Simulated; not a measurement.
Hs, 108 electrons, occupied as [Rn] 5f14 6d6 7s2.

Calculated with a radial shooting solver on a logarithmic mesh with Libxc functionals: scalar-relativistic Kohn-Sham, PBEsol, spin-polarised, spherical densities, finite nucleus; open shells are filled with parallel spins first (spin-orbit coupling, left out, can overturn this in heavy ions); Fermi nuclear charge, rms radius 5.97 fm (estimated from 0.836 A^(1/3) + 0.57 fm); hard spherical wall at 15 bohr.

Energy parts (eV):
part                       energy
total                 -1156911.69
kinetic                1485587.52
electron-nucleus      -3042760.74
Hartree                 417324.97
exchange-correlation    -17063.44

Orbitals (lengths in bohr, moments of r in powers of bohr; <r^-3> diverges for s and p1/2; r(max) is where P^2 peaks):
| orbital | occ. | eigenvalue (eV) | r(max) | <r^2> | <r^-3> |
|---|---|---|---|---|---|
| 1s up | 1 | -174070.7 | 0.005806 | 0.0001599 | - |
| 1s down | 1 | -174070.7 | 0.005806 | 0.0001599 | - |
| 2s up | 1 | -34806.13 | 0.03684 | 0.002336 | - |
| 2s down | 1 | -34806.04 | 0.03684 | 0.002335 | - |
| 2p up | 3 | -26824.52 | 0.03347 | 0.002341 | 97400 |
| 2p down | 3 | -26824.43 | 0.03347 | 0.002341 | 97400 |
| 3s up | 1 | -9226.567 | 0.1060 | 0.01512 | - |
| 3s down | 1 | -9226.529 | 0.1060 | 0.01512 | - |
| 3p up | 3 | -7084.508 | 0.1133 | 0.01764 | 25220 |
| 3p down | 3 | -7084.470 | 0.1133 | 0.01764 | 25220 |
| 3d up | 5 | -5678.687 | 0.09360 | 0.01498 | 2337 |
| 3d down | 5 | -5678.619 | 0.09360 | 0.01498 | 2337 |
| 4s up | 1 | -2573.976 | 0.2348 | 0.06775 | - |
| 4s down | 1 | -2573.896 | 0.2348 | 0.06775 | - |
| 4p up | 3 | -1879.591 | 0.2598 | 0.08401 | 7197 |
| 4p down | 3 | -1879.517 | 0.2598 | 0.08401 | 7197 |
| 4d up | 5 | -1344.204 | 0.2624 | 0.09059 | 625.4 |
| 4d down | 5 | -1344.116 | 0.2624 | 0.09058 | 625.4 |
| 4f up | 7 | -831.7047 | 0.2219 | 0.08289 | 146.4 |
| 4f down | 7 | -831.6219 | 0.2219 | 0.08288 | 146.4 |
| 5s up | 1 | -637.7456 | 0.4705 | 0.2656 | - |
| 5s down | 1 | -637.5571 | 0.4705 | 0.2656 | - |
| 5p up | 3 | -409.1411 | 0.5346 | 0.3520 | 1994 |
| 5p down | 3 | -408.9752 | 0.5347 | 0.3520 | 1993 |
| 5d up | 5 | -217.9948 | 0.5903 | 0.4599 | 150.2 |
| 5d down | 5 | -217.8263 | 0.5904 | 0.4595 | 150.2 |
| 5f up | 7 | -42.9304 | 0.6699 | 0.7606 | 23.30 |
| 5f down | 7 | -42.5204 | 0.6696 | 0.7508 | 23.48 |
| 6s up | 1 | -104.9261 | 0.9535 | 1.176 | - |
| 6s down | 1 | -104.0752 | 0.9516 | 1.166 | - |
| 6p up | 3 | -47.7943 | 1.163 | 1.893 | 349.8 |
| 6p down | 3 | -46.1637 | 1.157 | 1.866 | 358.5 |
| 6d up | 5 | -6.0056 | 1.599 | 5.012 | 12.24 |
| 6d down | 1 | -3.9271 | 1.590 | 5.566 | 11.85 |
| 6f up | 0 | 2.5380 | 10.12 | 98.61 | 0.002719 |
| 6f down | 0 | 2.5249 | 10.15 | 99.71 | 0.002209 |
| 7s up | 1 | -8.3789 | 2.331 | 8.438 | - |
| 7s down | 1 | -6.7155 | 2.385 | 9.320 | - |
| 7p up | 0 | -1.2602 | 3.571 | 24.83 | 19.32 |
| 7p down | 0 | -0.6976 | 3.924 | 31.61 | 13.01 |
| 7d up | 0 | 1.4288 | 8.845 | 82.47 | 0.2882 |
| 7d down | 0 | 1.4639 | 9.093 | 85.49 | 0.3393 |

The highest occupied level is 6d down at -3.927 eV. The electron density at the nucleus is 2.816e+07 e/bohr^3 (large components only). The pressure on the wall is 0.00000266 GPa. The spin density at the nucleus is 11.0 e/bohr^3 (1s -0.3, 2s -6.5, 3s 2.2, 4s 3.5, 5s 0.7, 6s -110.7, 7s 122.1).

The run behind this took 0.36 s (wall time) on one thread (processor not recorded).
